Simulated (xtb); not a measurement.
xtb input (GFN2-xTB):

```bash
xtb mol.xyz --gfn 2 --sp --chrg 1 --uhf 0
```
mol.xyz:
```
6

W     -0.01064966     0.00949806    -0.01658779
H      0.72290291     1.26070871    -0.89514648
H     -0.12552503     0.57384013     1.55475864
H      0.79347029    -0.70766901     1.23590052
H     -1.57366542    -0.50194273    -0.42999176
H      0.97089189    -1.32779391    -0.23802461
```

Output:

```
           -------------------------------------------------
          |                Calculation Setup                |
           -------------------------------------------------

           -------------------------------------------------
          |                 G F N 2 - x T B                 |
           -------------------------------------------------

        Reference                      10.1021/acs.jctc.8b01176
      * Hamiltonian:
        H0-scaling (s, p, d)           1.850000    2.230000    2.230000
        zeta-weighting                 0.500000
      * Dispersion:
        s8                             2.700000
        a1                             0.520000
        a2                             5.000000
        s9                             5.000000
      * Repulsion:
        kExp                           1.500000    1.000000
        rExp                           1.000000
      * Coulomb:
        alpha                          2.000000
        third order                    shell-resolved
        anisotropic                    true
        a3                             3.000000
        a5                             4.000000
        cn-shift                       1.200000
        cn-exp                         4.000000
        max-rad                        5.000000

          ...................................................
          :                      SETUP                      :
          :.................................................:
          :  # basis functions                  15          :
          :  # atomic orbitals                  14          :
          :  # shells                            8          :
          :  # electrons                        10          :
          :  max. iterations                   250          :
          :  Hamiltonian                  GFN2-xTB          :
          :  restarted?                      false          :
          :  GBSA solvation                  false          :
          :  PC potential                    false          :
          :  electronic temp.          300.0000000     K    :
          :  accuracy                    1.0000000          :
          :  -> integral cutoff          0.2500000E+02      :
          :  -> integral neglect         0.1000000E-07      :
          :  -> SCF convergence          0.1000000E-05 Eh   :
          :  -> wf. convergence          0.1000000E-03 e    :
          :  Broyden damping             0.4000000          :
          :  net charge                          1          :
          :  unpaired electrons                  0          :
          ...................................................

 iter      E             dE          RMSdq      gap      omega  full diag
   1     -3.9599005 -0.395990E+01  0.138E+01    0.26       0.0  T
   2     -1.0759222  0.288398E+01  0.604E+01    0.05       1.0  T
   3     -4.2108207 -0.313490E+01  0.102E+01    1.38       1.0  T
   4     -4.5669417 -0.356121E+00  0.683E+00    1.06       1.0  T
   5     -4.5547201  0.122216E-01  0.934E+00    0.69       1.0  T
   6     -4.5764806 -0.217604E-01  0.951E+00    1.24       1.0  T
   7     -4.5780879 -0.160739E-02  0.940E+00    1.57       1.0  T
   8     -4.6680987 -0.900108E-01  0.277E+00    1.79       1.0  T
   9     -4.6775064 -0.940767E-02  0.828E-01    1.81       1.0  T
  10     -4.6780371 -0.530714E-03  0.309E-01    1.82       1.0  T
  11     -4.6781504 -0.113227E-03  0.708E-02    1.83       1.0  T
  12     -4.6781559 -0.549496E-05  0.557E-02    1.81       1.0  T
  13     -4.6781570 -0.111735E-05  0.333E-02    1.81       1.2  T
  14     -4.6781589 -0.191403E-05  0.161E-02    1.81       2.5  T
  15     -4.6781591 -0.200464E-06  0.122E-02    1.81       3.3  T
  16     -4.6781593 -0.189473E-06  0.236E-03    1.81      17.3  T
  17     -4.6781593 -0.579118E-08  0.143E-03    1.81      28.5  T
  18     -4.6781593 -0.606581E-08  0.374E-04    1.81     109.1  T
  19     -4.6781593 -0.141313E-09  0.735E-05    1.81     555.5  T

   *** convergence criteria satisfied after 19 iterations ***

         #    Occupation            Energy/Eh            Energy/eV
      -------------------------------------------------------------
         1        2.0000           -0.8895232             -24.2052
         2        2.0000           -0.7648952             -20.8139
         3        2.0000           -0.7608001             -20.7024
         4        2.0000           -0.7081505             -19.2698
         5        2.0000           -0.5393037             -14.6752 (HOMO)
         6                         -0.4726102             -12.8604 (LUMO)
         7                         -0.4698378             -12.7849
         8                         -0.4494063             -12.2290
         9                         -0.4467213             -12.1559
        10                         -0.1964194              -5.3448
       ...                                ...                  ...
        14                          0.9849223              26.8011
      -------------------------------------------------------------
                  HL-Gap            0.0666935 Eh            1.8148 eV
             Fermi-level           -0.5059569 Eh          -13.7678 eV

 SCC (total)                   0 d,  0 h,  0 min,  0.003 sec
 SCC setup                      ...        0 min,  0.000 sec (  4.196%)
 Dispersion                     ...        0 min,  0.000 sec (  2.163%)
 classical contributions        ...        0 min,  0.000 sec (  0.776%)
 integral evaluation            ...        0 min,  0.000 sec ( 11.181%)
 iterations                     ...        0 min,  0.002 sec ( 67.595%)
 molecular gradient             ...        0 min,  0.000 sec ( 11.060%)
 printout                       ...        0 min,  0.000 sec (  2.598%)

         :::::::::::::::::::::::::::::::::::::::::::::::::::::
         ::                     SUMMARY                     ::
         :::::::::::::::::::::::::::::::::::::::::::::::::::::
         :: total energy              -4.656802121474 Eh    ::
         :: gradient norm              0.149582914248 Eh/a0 ::
         :: HOMO-LUMO gap              1.814822962693 eV    ::
         ::.................................................::
         :: SCC energy                -4.678159092004 Eh    ::
         :: -> isotropic ES           -0.265536185527 Eh    ::
         :: -> anisotropic ES         -0.000864781927 Eh    ::
         :: -> anisotropic XC          0.006446466777 Eh    ::
         :: -> dispersion             -0.002444403954 Eh    ::
         :: repulsion energy           0.021356970530 Eh    ::
         :: add. restraining           0.000000000000 Eh    ::
         :: total charge               1.000000000000 e     ::
         :::::::::::::::::::::::::::::::::::::::::::::::::::::

           -------------------------------------------------
          |                Property Printout                |
           -------------------------------------------------

    * Orbital Energies and Occupations

         #    Occupation            Energy/Eh            Energy/eV
      -------------------------------------------------------------
         1        2.0000           -0.8895232             -24.2052
         2        2.0000           -0.7648952             -20.8139
         3        2.0000           -0.7608001             -20.7024
         4        2.0000           -0.7081505             -19.2698
         5        2.0000           -0.5393037             -14.6752 (HOMO)
         6                         -0.4726102             -12.8604 (LUMO)
         7                         -0.4698378             -12.7849
         8                         -0.4494063             -12.2290
         9                         -0.4467213             -12.1559
Note: The following floating-point exceptions are signalling: IEEE_DENORMAL
normal termination of xtb
        10                         -0.1964194              -5.3448
        11                          0.3296659               8.9707
        12                          0.3315880               9.0230
        13                          0.3669978               9.9865
        14                          0.9849223              26.8011
      -------------------------------------------------------------
                  HL-Gap            0.0666935 Eh            1.8148 eV
             Fermi-level           -0.5059569 Eh          -13.7678 eV

     #   Z          covCN         q      C6AA      α(0)
     1  74 W        4.675     1.494   346.081    41.030
     2   1 H        0.930    -0.031     3.662     2.992
     3   1 H        0.937    -0.143     7.337     4.235
     4   1 H        0.942    -0.145     7.453     4.268
     5   1 H        0.930    -0.031     3.662     2.992
     6   1 H        0.937    -0.143     7.337     4.235

 Mol. C6AA /au·bohr⁶  :        922.837548
 Mol. C8AA /au·bohr⁸  :      76603.303588
 Mol. α(0) /au        :         59.752156

Wiberg/Mayer (AO) data.
largest (>0.10) Wiberg bond orders for each atom

 ---------------------------------------------------------------------------
     #   Z sym  total        # sym  WBO       # sym  WBO       # sym  WBO
 ---------------------------------------------------------------------------
     1  74 W    4.835 --     4 H    0.979     5 H    0.975     2 H    0.975
                             3 H    0.953     6 H    0.953
     2   1 H    0.999 --     1 W    0.975
     3   1 H    0.980 --     1 W    0.953
     4   1 H    0.979 --     1 W    0.979
     5   1 H    0.999 --     1 W    0.975
     6   1 H    0.980 --     1 W    0.953
 ---------------------------------------------------------------------------

Topologies differ in total number of bonds
Writing topology from bond orders to xtbtopo.mol

molecular dipole:
                 x           y           z       tot (Debye)
 q only:       -0.426       0.380      -0.664
   full:       -0.532       0.474      -0.829       2.778
molecular quadrupole (traceless):
                xx          xy          yy          xz          yz          zz
 q only:        0.699       1.195       0.124      -0.441      -0.093      -0.823
  q+dip:        1.070       1.657      -0.282       0.465      -1.407      -0.788
   full:        0.876       1.379      -0.169       0.232      -0.986      -0.706

           -------------------------------------------------
          | TOTAL ENERGY               -4.656802121474 Eh   |
          | GRADIENT NORM               0.149582914248 Eh/α |
          | HOMO-LUMO GAP               1.814822962693 eV   |
           -------------------------------------------------

------------------------------------------------------------------------
------------------------------------------------------------------------
 total:
 SCF:
```
